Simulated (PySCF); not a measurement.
Isomers of C9H7 (doublet state), one GFN2-xTB conformer each. Single-point energies are computed at B3LYP/pcH-1 (PySCF, gas phase, no added dispersion term), electronic only. GFN2-xTB treats the open shell by occupation alone, and not every SCF solution was tested for stability.

**Question.** Rank them by B3LYP/pcH-1 energy, lowest first (kJ/mol).
A. `C(#CC#CC=C)[C@H]1C[CH]1` [radical]
B. `[CH:1]#[C:2][C:3]1=[CH:4][CH:5]=[CH:6]/[C:7]1=[CH:8]/[CH2:9]` (doublet state) with C7–C8–C9–H 180° and 0°
C. `C#CC1=[C]C=C/C1=C/C` [radical]
D. `[CH:1]#[C:2][C:3]#[C:4][C:5]([C:6]#[CH:7])[CH2:8][CH3:9]` (doublet state) with C4–C5–C8–C9 -90°
E. `[CH:1]#[C:2]/[C:3]=[C:4](\[C:5]#[CH:6])[C:7](=[CH2:8])[CH3:9]` (doublet state) with C3–C4–C7–C8 180°
F. `[CH:1]#[C:2][C:3](=[C:4]=[C:5]=[CH2:6])/[CH:7]=[CH:8]\[CH2:9]` (doublet state) with C2–C3–C7–C8 180°, C7–C8–C9–H 180° and 0°

**Answer.** B (0.0), F (153.4), C (158.9), D (182.9), E (219.7), A (260.5).

As drawn, the highest has a three-membered ring, which the lowest lacks. Neighbours under 21 kJ/mol apart (C#CC(=C=C=C)/C=C\[CH2] and C#CC1=[C]C=C/C1=C/C) can change places with a better method, another conformer or zero-point energy. GFN2-xTB itself gives, in the same order: 0.0, 183.8, 167.6, 188.1, 240.5, 272.6. Both levels put the same isomer lowest; measured from each level's own lowest isomer, the values differ by up to 30.4 kJ/mol (C#CC(=C=C=C)/C=C\[CH2]: 183.8 against 153.4).

Run times: 6 timed runs behind this (inputs of 16 atoms) needed 86 s to 3.3 min of wall time each (median 99 s), on one thread of various Arm Neoverse and Intel Xeon processors. The hosts were shared with other jobs.
